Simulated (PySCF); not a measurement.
## How methods differ on the ionisation energy of Hs⁹⁷⁺

Hs⁹⁷⁺ [Ne] 3s1 (2S) → Hs⁹⁸⁺ [Ne] (1S), as a difference of total energies. Computed with PySCF 2.14 in an uncontracted even-tempered set (16 s from 42 bohr⁻², ratio 2.5; 13 p from 55 bohr⁻², ratio 2.5; 4 d from 200 bohr⁻², ratio 2.7; 4 f from 290 bohr⁻², ratio 2.7), with scalar relativity by spin-free X2C-1e. Correlated levels: outer shells: 1s2 frozen; virtual orbitals above 40 to 60 times the deepest correlated orbital energy dropped. The calculations carry no spin-orbit coupling.

```csv
method,ionisation energy (eV)
UHF,18469.1
LDA,18473.5
PBE,18486.8
PBE0,18482.5
r2SCAN,18469.3
TPSS,18480.4
PBEsol,18478.9
MP2 (outer shells),18470.1
SCS-MP2 (outer shells),18469.9
```

Breit and QED terms and the two-electron picture change are absent.

For comparison: 18400 ± 400 eV (theoretical estimate listed by NIST; NIST Atomic Spectra Database, ionization energies).
